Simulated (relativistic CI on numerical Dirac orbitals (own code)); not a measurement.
# Level scheme of Mc XLVIII

Calculated at this level of theory: Dirac-Coulomb-Breit CI, separate exchange-only KLI orbitals for each configuration, a model potential for QED, unscaled Slater integrals (own radial code, finite nucleus).

Configuration list (outside the closed core [Kr] 4d10): 4f¹⁴5s²5p⁶, 4f¹⁴5s²5p⁵5d, 4f¹⁴5s²5p⁵5f, 4f¹⁴5s5p⁶5d, 4f¹⁴5s²5p⁵5g, 4f¹⁴5s5p⁶5f, 4f¹⁴5s²5p⁵6s, 4f¹⁴5s5p⁶5g, 4f¹⁴5s²5p⁵6p, 4f¹⁴5s²5p⁵6d, 4f¹⁴5s5p⁶6s, 4f¹³5s²5p⁶5d, 4f¹⁴5s²5p⁵6f, 4f¹⁴5s5p⁶6p, 4f¹⁴5p⁶5d5f, 4f¹⁴5p⁶5d², 4f¹⁴5p⁵5d³, 4f¹⁴5p⁵5d²5f, 4f¹⁴5p⁵5d²5g, 4f¹⁴5p⁵5d²6s, 4f¹⁴5p⁶5f², 4f¹⁴5p⁵5d5f², 4f¹⁴5p⁵5f³, 4f¹⁴5p⁵5f²5g, 4f¹⁴5p⁵5f²6s, 4f¹⁴5p⁶5g², 4f¹⁴5p⁵5d5g², 4f¹⁴5p⁵5f5g², 4f¹⁴5p⁵5g³, 4f¹⁴5p⁵5g²6s. Double excitations out of closed p, d and f shells are left out; levels of such configurations are missing from the list, as are those of other unlisted configurations, and high levels can miss mixing partners. These lack a partner that the ground configuration has and come out too high: 4f¹⁴5s²5p⁵6p, 4f¹⁴5s²5p⁵6d, 4f¹³5s²5p⁶5d, 4f¹⁴5s²5p⁵6f.

| No. | Configuration | Term | J | E (Ry) | % | Next component (%) |
| --- | --- | --- | --- | --- | --- | --- |
| 1 | 4f¹⁴5s²5p⁶ | ¹S | 0 | 0.0000 | 100 |  |
| 2 | 4f¹⁴5s²5p⁵5d | ³P° | 0 | 12.5837 | 100 |  |
| 3 | 4f¹⁴5s²5p⁵5d | ³P° | 1 | 12.9952 | 65 | 33 ³D° |
| 4 | 4f¹⁴5s²5p⁵5d | ³F° | 3 | 13.1174 | 55 | 38 ¹F° |
| 5 | 4f¹⁴5s²5p⁵5d | ³D° | 2 | 13.2083 | 54 | 19 ³F° |
| 6 | 4f¹⁴5s²5p⁵5d | ³F° | 4 | 16.5237 | 100 |  |
| 7 | 4f¹⁴5s²5p⁵5d | ¹D° | 2 | 16.6985 | 47 | 42 ³P° |
| 8 | 4f¹⁴5s²5p⁵5d | ³D° | 3 | 17.0589 | 70 | 28 ¹F° |
| 9 | 4f¹⁴5s²5p⁵5d | ¹P° | 1 | 18.3581 | 58 | 21 ³P° |
| 10 | 4f¹⁴5s²5p⁵5f | ³D | 1 | 33.1258 | 99 | 1 4f¹⁴5s5p⁶5d ³D |
| 11 | 4f¹⁴5s²5p⁵5f | ³D | 2 | 33.5149 | 62 | 37 ³F |
| 12 | 4f¹⁴5s²5p⁵5f | ³G | 4 | 33.5524 | 55 | 40 ¹G |
| 13 | 4f¹⁴5s²5p⁵5f | ³F | 3 | 33.7434 | 52 | 23 ³G |
| 14 | 4f¹⁴5s²5p⁵5f | ³G | 5 | 34.3855 | 100 |  |
| 15 | 4f¹⁴5s²5p⁵5f | ¹F | 3 | 34.5890 | 46 | 40 ³D |
| 16 | 4f¹⁴5s²5p⁵5f | ³F | 4 | 34.8518 | 70 | 26 ¹G |
| 17 | 4f¹⁴5s²5p⁵5f | ¹D | 2 | 35.0881 | 64 | 19 ³F |
| 18 | 4f¹⁴5s²5p⁵5d | ³F° | 2 | 36.0250 | 74 | 21 ¹D° |
| 19 | 4f¹⁴5s²5p⁵5d | ³D° | 1 | 37.1694 | 46 | 40 ¹P° |
| 20 | 4f¹⁴5s²5p⁵5d | ³P° | 2 | 39.7579 | 46 | 36 ³D° |
| 21 | 4f¹⁴5s²5p⁵5d | ³F° | 3 | 39.9016 | 43 | 34 ¹F° |
| 22 | 4f¹⁴5s²5p⁵6s | ³P° | 2 | 41.3619 | 100 |  |
| 23 | 4f¹⁴5s²5p⁵6s | ¹P° | 1 | 41.5580 | 66 | 34 ³P° |
| 24 | 4f¹⁴5s5p⁶5d | ³D | 1 | 45.7647 | 89 | 5 4f¹⁴5s²5p⁵6p ³P |
| 25 | 4f¹⁴5s5p⁶5d | ³D | 2 | 45.8877 | 33 | 26 4f¹⁴5s²5p⁵6p ³D |
| 26 | 4f¹⁴5s²5p⁵6p | ³P | 1 | 45.9050 | 44 | 28 ³S |
| 27 | 4f¹⁴5s5p⁶5d | ³D | 2 | 46.0573 | 35 | 24 4f¹⁴5s²5p⁵6p ³D |
| 28 | 4f¹⁴5s5p⁶5d | ³D | 3 | 49.3426 | 99 | 1 4f¹⁴5s²5p⁵5f ³F |
| 29 | 4f¹⁴5s5p⁶5d | ¹D | 2 | 49.8290 | 68 | 32 ³D |
| 30 | 4f¹⁴5s²5p⁵5g | ³F° | 2 | 50.4264 | 100 |  |
| 31 | 4f¹⁴5s²5p⁵5g | ³F° | 3 | 50.6859 | 74 | 22 ³G° |
| 32 | 4f¹⁴5s²5p⁵5g | ³H° | 5 | 50.7156 | 55 | 42 ¹H° |
| 33 | 4f¹⁴5s²5p⁵5g | ³H° | 6 | 50.7783 | 100 |  |
| 34 | 4f¹⁴5s²5p⁵5g | ³G° | 4 | 50.9635 | 63 | 18 ³F° |
| 35 | 4f¹⁴5s²5p⁵5g | ¹G° | 4 | 51.0461 | 63 | 25 ³F° |
| 36 | 4f¹⁴5s²5p⁵5g | ¹F° | 3 | 51.2191 | 62 | 36 ³G° |
| 37 | 4f¹⁴5s²5p⁵5g | ³G° | 5 | 51.2240 | 70 | 24 ¹H° |
| 38 | 4f¹⁴5s²5p⁵6p | ¹P | 1 | 56.4864 | 55 | 36 ³S |
| 39 | 4f¹⁴5s²5p⁵6p | ³D | 3 | 56.4954 | 100 |  |
| 40 | 4f¹⁴5s²5p⁵5f | ³G | 3 | 56.5928 | 73 | 19 ¹F |
| 41 | 4f¹⁴5s²5p⁵6p | ³P | 2 | 56.7178 | 66 | 33 ¹D |
| 42 | 4f¹⁴5s²5p⁵5f | ³F | 2 | 57.0644 | 43 | 34 ¹D |
| 43 | 4f¹⁴5s²5p⁵6p | ¹S | 0 | 57.1777 | 64 | 36 ³P |
| 44 | 4f¹⁴5s²5p⁵5f | ³D | 3 | 57.7135 | 53 | 30 ³F |
| 45 | 4f¹⁴5s²5p⁵5f | ³G | 4 | 57.7327 | 41 | 34 ¹G |

Energies count from the lowest computed level; ° marks odd parity.

The mean weight of the leading LS term, summed over parents, in these 45 levels is 67 %, and that of the leading jj configuration (from the same eigenvectors) 94 %, so jj coupling describes them better and the LS labels are nominal.

At this charge energies of transitions that change n are usually good to better than 1 %, and those within a shell (Δn = 0) to a few per cent.

LS names give the leading component of a level, which can be under half, so a name can repeat, a term be missing and a line seem to break the LS rules.

Timing: the calculation behind this took 13 s of wall time on one thread of Arm Neoverse N1. The host was shared with other jobs.
